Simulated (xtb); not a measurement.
Cl3Y (SMILES [Cl][Y]([Cl])[Cl]), singlet, at a GFN2-xTB geometry, which is strongly pyramidal (the true molecule is planar or nearly so). It was not relaxed with GFN0-xTB, so the frequencies and zero-point energy below are not those of a GFN0-xTB minimum.

The xtb input:
```
$ xtb mol.xyz --gfn 0 --hess --json

# file mol.xyz
4

Y      0.23273299     0.60598762     0.37640734
Cl     1.71306890    -0.82911873    -0.86829729
Cl    -0.87640660    -1.25795858     1.42317771
Cl    -1.37057916     0.69687040    -1.41840315
```

Task: Predict the total energy from GFN0-xTB (xtb).

Result: -14.1351 Eh

Task: Estimate the HOMO-LUMO gap that GFN0-xTB returns for this input.

Result: 4.80 eV

Task: Predict the partial charges in atom order from GFN0-xTB.

Result: Y1 0.80, Cl2 -0.27, Cl3 -0.27, Cl4 -0.27

Task: Estimate the zero-point energy that GFN0-xTB returns for this input.

Result: 1.2 kcal/mol

Task: Give the harmonic frequencies (imaginary ones negative) at the level GFN0-xTB.

Result: 65, 65, 72, 223, 223, 225 cm⁻¹
